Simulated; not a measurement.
Reactions of ClFH$_{4}$OSi$_{2}$ (`O[SiH](Cl)[SiH2]F`).

Gas-phase electronic energies from the program, PBE0-D4/def2-TZVP geometries. CCSD(T)/CBS adds triple-zeta CCSD(T) − MP2 to the extrapolated MP2 energy (def2 sets, frozen cores). This one scheme is used for every species. Functionals use def2-TZVPP. def2 core potentials past Kr. For Ge, I outer-core shells are correlated without core-valence functions, which leaves a few kJ/mol of doubt a bond. Scalar relativity is left out up to krypton. One conformer a species, not always the lowest. Close contacts that the SMILES don't draw, and that count in the energies: Cl···B 2.18 Å in `B[SiH](N)Cl`.

```csv
reaction,CCSD(T)/CBS(def2) (kJ/mol)
`O[SiH](Cl)[SiH2]F` + `C[SiH](O)O` → `C[Si@@H](O)O[Si@H](O)Cl` + `F[SiH3]`,-159
`O[SiH](Cl)[SiH2]F` + `C1N[SiH2]1` → `O[SiH2][SiH2]F` + `Cl[SiH]1CN1`,?
`O[SiH](Cl)[SiH2]F` + `C[SiH](O)[GeH2][OH]` → `C[SiH2][SiH](O)Cl` + `[OH][GeH2][SiH](O)F`,-29
`O[SiH](Cl)[SiH2]F` + `CCC[SiH2]O` → `O[SiH2]C[SiH](O)Cl` + `CC[SiH2]F`,-103
`O[SiH](Cl)[SiH2]F` + `ClC(Cl)I` → `F[SiH2][SiH](Cl)Cl` + `OC(Cl)I`,-15
`O[SiH](Cl)[SiH2]F` + `CB(F)CCl` → `CB(F)[SiH2]F` + `O[SiH](Cl)CCl`,?
`O[SiH](Cl)[SiH2]F` + `[NH2][GeH2][OH]` → `[OH][GeH2][NH][SiH](O)Cl` + `F[SiH3]`,?
`O[SiH](Cl)[SiH2]F` → `F[SiH](Cl)O[SiH3]`,-150
`O[SiH](Cl)[SiH2]F` + `B[SiH](N)F` → `O[SiH](F)[SiH2]F` + `B[SiH](N)Cl`,5
`O[SiH](Cl)[SiH2]F` + `NC1=CN1` → `O[SiH](Cl)C1=CN1` + `N[SiH2]F`,-163
```

Fill in the missing values. (An estimate is asked.)

The program gave: `O[SiH](Cl)[SiH2]F` + `C1N[SiH2]1` → `O[SiH2][SiH2]F` + `Cl[SiH]1CN1`: +8.6 kJ/mol; `O[SiH](Cl)[SiH2]F` + `CB(F)CCl` → `CB(F)[SiH2]F` + `O[SiH](Cl)CCl`: +14.7 kJ/mol; `O[SiH](Cl)[SiH2]F` + `[NH2][GeH2][OH]` → `[OH][GeH2][NH][SiH](O)Cl` + `F[SiH3]`: -118.0 kJ/mol.

Largest T1 diagnostic: 0.015, for `NC1=CN1`.

Wall-clock times of runs on species here (5 to 15 atoms): PBE0-D4/def2-TZVPP single point (28 runs), 0.55 to 9.5 s each on 2 to 4 threads, plus one NVIDIA H100 GPU for 4 of the runs; PBE0-D4/def2-TZVP vibrational analysis (18 runs), 7.5 s to 3.2 min each on 2 to 4 threads, plus one NVIDIA H100 GPU for one of the runs. They ran on various AMD EPYC, Arm Neoverse and Intel Xeon processors (where recorded). Some hosts and some GPUs were shared with other jobs. The program was a development build.
